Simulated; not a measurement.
In(PMe3)Cl3 (C₃H₉Cl₃InP). The state is a triplet with charge 0. Geometry PBE0-D4/def2-SVP, that of the neutral singlet; atoms count from 1.

Cartesian coordinates in Å:
```
In 0.786 -2.132 -0.875
P -0.045 0.132 0.057
C 0.215 1.475 -1.138
C -1.821 0.077 0.432
C 0.820 0.590 1.587
H -0.163 2.438 -0.762
H -0.296 1.208 -2.075
H 1.293 1.552 -1.347
H -2.365 -0.160 -0.495
H -1.999 -0.737 1.150
H -2.184 1.030 0.845
H 0.639 -0.194 2.338
H 1.900 0.622 1.379
H 0.482 1.563 1.974
Cl 3.106 -1.698 -1.020
Cl -0.430 -2.189 -2.904
Cl 0.064 -3.577 0.853
```

In the def2 sets In takes a core potential; there is no spin–orbit coupling. At PBE0-D4/def2-TZVP a singlet of charge 0 lies 5.12 eV below the triplet at the same geometry.

(1) Estimate the Mulliken populations from the PBE0/def2-TZVP orbitals of the program.

(2) Where does the spin sit?

(3) And the Mayer bond orders between heavy atoms (over 0.3)?

## Answers

(1) 
```
atom  charge (e)  spin (α − β)
 In1        0.47          0.63
  P2        0.19          0.38
  C3       -0.39          0.01
  C4       -0.39          0.01
  C5       -0.39          0.02
  H6        0.16          0.02
  H7        0.18          0.00
  H8        0.18          0.00
  H9        0.18          0.00
 H10        0.18          0.00
 H11        0.16          0.02
 H12        0.18          0.00
 H13        0.18          0.00
 H14        0.16          0.02
Cl15       -0.35          0.30
Cl16       -0.36          0.29
Cl17       -0.36          0.30
```
Mulliken values depend strongly on the basis.

(2) Summed by element: In 0.63, P 0.38, C 0.04, H 0.06, Cl 0.89, of 2 unpaired in all. Largest on single atoms: In1 0.63, P2 0.38, Cl15 0.30.

(3) In1–Cl15 0.67 (2.36 Å); In1–Cl16 0.66 (2.37 Å); In1–Cl17 0.67 (2.37 Å); P2–C3 1.03 (1.82 Å); P2–C4 1.03 (1.82 Å); P2–C5 1.03 (1.82 Å).
